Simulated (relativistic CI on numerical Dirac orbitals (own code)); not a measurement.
Calculated at this level of theory: Dirac-Coulomb-Breit CI, KLI orbitals optimised for each configuration, a model potential for QED, unscaled Slater integrals (own radial code, finite nucleus).

Configurations in the expansion (outside the closed core [Kr] 4d10): 4f14.5s2.5p2, 4f14.5s.5p3, 4f14.5s2.5p.5d, 4f14.5p4, 4f14.5s2.5d2, 4f14.5s2.5p.5f, 4f14.5s.5p2.5d, 4f14.5s2.5p.5g, 4f14.5s.5p2.5f, 4f14.5s2.5f2, 4f14.5p2.5d2, 4f12.5s2.5p4, 4f14.5p3.5d, 4f13.5s2.5p3, 4f14.5s2.5d.5f, 4f14.5s.5p2.5g, 4f14.5s.5p.5d2, 4f14.5s2.5p.6s, 4f13.5s.5p4, 4f14.5s2.5d.6s, 4f14.5s2.5g2, 4f14.5p2.5f2, 4f14.5s2.5p.6p, 4f14.5s2.5d.5g, 4f14.5p3.5f, 4f14.5s.5p.5d.5f, 4f13.5s.5p3.5d, 4f14.5p3.6s, 4f13.5s2.5p.5d2, 4f14.5s2.5f.6s, 4f14.5s.5p.5d.6s, 4f13.5s2.5p2.5d, 4f14.5s.5p2.6s, 4f14.5s2.5p.6d, 4f14.5p2.5g2, 4f14.5s2.6s2. Levels of other configurations are missing.

At this charge energies of transitions that change n are usually good to better than 1 %, and those within a shell (Δn = 0) to a few per cent.

Outline of the computed level scheme of No XXXIX. Lowest level of each configuration: 4f14.5s2.5p2 3P_0 at 0.000 eV; 4f14.5s.5p3 3P°_2 at 226.869 eV; 4f14.5s2.5p.5d 3F°_2 at 275.102 eV; 4f14.5s.5p2.5d 3D_1 at 364.621 eV; 4f14.5p4 3P_2 at 468.547 eV; 4f14.5s2.5p.5f 3G_3 at 471.969 eV; 4f13.5s2.5p3 3G_5 at 475.996 eV.

Some strong electric-dipole decays among the lowest 45 levels: 4f14.5s2.5p.5d 3D°_1 → 4f14.5s2.5p2 3P_0 (4.0e+12 s⁻¹); 4f14.5s2.5p.5d 3P°_0 → 4f14.5s2.5p2 3P_1 (2.8e+12 s⁻¹); 4f14.5s2.5p.5d 3F°_3 → 4f14.5s2.5p2 1D_2 (2.6e+12 s⁻¹); 4f14.5s2.5p.5d 3P°_1 → 4f14.5s2.5p2 3P_1 (2.5e+12 s⁻¹); 4f14.5s2.5p.5d 3D°_2 → 4f14.5s2.5p2 1D_2 (1.9e+12 s⁻¹); 4f14.5s.5p3 1D°_2 → 4f14.5s2.5p2 1D_2 (1.8e+12 s⁻¹); 4f14.5s.5p3 3S°_1 → 4f14.5s2.5p2 1D_2 (1.5e+12 s⁻¹); 4f14.5s2.5p.5d 3D°_2 → 4f14.5s2.5p2 3P_1 (1.5e+12 s⁻¹).

LS names give the leading component of a level, which can be under half, so a name can repeat, a term be missing and a line seem to break the LS rules.

Cost: the run behind this took 4.9 s of wall time on one thread (processor not recorded).
